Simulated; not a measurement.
One start relaxed at several levels (unnamed code in def2-TZVP; the program runs unrestricted): [Al(Me)Cl]+, multiplicity 3.

```xyz
6

Al     0.1482    -0.8950     0.7357
C     -0.0811     0.5990    -0.5015
H     -0.9477     1.2299    -0.1896
H     -0.3182     0.2193    -1.5212
H      0.8259     1.2294    -0.5382
Cl     0.3729    -2.3825     2.0148
```
Charge +1, spin multiplicity 3.

Bonds are judged by distance (1.2 times the sum of covalent radii, 1.32 for bridging hydrogen, 1.5 where pieces are held stiffly; atoms across a flat four-ring of two O, N, S or halogen bridges, and doubly bridged s-block atoms, are not joined).

The multiplicity alone is fixed; the levels may sit in different spatial states.

```csv
level,first stationary point,lowering from it (kcal/mol),final structure,point group,Al–C bonds (Å),Al–Cl bonds (Å),C–H bonds (Å),lowest mode (cm⁻¹),"rough cost (core-s, shared machine)"
PBE,minimum,0.0,"same bonds, bent, 91°",Cs,2.203,2.096,1.092 to 1.105,90,200
r2SCAN,minimum,0.0,"same bonds, bent, 94°",Cs,2.241,2.063,1.083 to 1.096,90,300
B3LYP (VWN5),minimum,0.0,"same bonds, bent, 94°",Cs,2.302,2.076,1.083 to 1.094,72,300
PBE0,minimum,0.0,"same bonds, bent, 93°",Cs,2.254,2.062,1.084 to 1.096,81,300
```

PBE: At this level the state lies 67.6 kcal/mol above the end found at multiplicity 1.
PBE: At the end point <S²> = 2.00.
r2SCAN: At this level the state lies 64.2 kcal/mol above the end found at multiplicity 1.
r2SCAN, B3LYP (VWN5), PBE0: At the end point <S²> = 2.01.
B3LYP (VWN5): At this level the state lies 68.7 kcal/mol above the end found at multiplicity 1.
PBE0: At this level the state lies 68.3 kcal/mol above the end found at multiplicity 1.
